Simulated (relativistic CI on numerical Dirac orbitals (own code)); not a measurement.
Calculated at this level of theory: Dirac-Coulomb-Breit CI, separate exchange-only KLI orbitals for each configuration, QED by a radiative potential, unscaled Slater integrals (own radial code, finite nucleus).

The strongest absorption lines from the ground level of an ion, among the configurations computed and to levels below about 387 eV (vacuum wavelength in nm, gf): 3.6084 (0.044), 3.6376 (0.0088), 3.6478 (3.3), 3.9154 (0.03), 4.5598 (0.27).

Which ion is it?
A. Ra XLVII
B. Ra XLIX
C. Ra LI
D. Cm LVII

B. Ra XLIX has 40 electrons and the ground level 4s2.4p6.4d4 3P_0; the strongest line goes to 4s2.4p6.4d3.4f 3D°_1. The pattern of lines fixes the number of electrons, and along that sequence the line energies rise steadily with the charge (about as its square where n changes within one kind of shell, about linearly where n is kept but much faster in heavy ions where fine structure, which grows about as Z⁴, sets the gap, and irregularly where shells cross), which fixes Z. Configurations outside the model, such as inner-shell arrays, can give stronger lines. At this charge energies of transitions that change n are usually good to better than 1 %, and those within a shell (Δn = 0) to a few per cent.

LS names give the leading component of a level, which can be under half, so a name can repeat, a term be missing and a line seem to break the LS rules.

Time and hardware: the run behind this took 1 s on one thread of Intel Xeon 6975P-C (Granite Rapids). The host was shared with other jobs, which can slow a run.
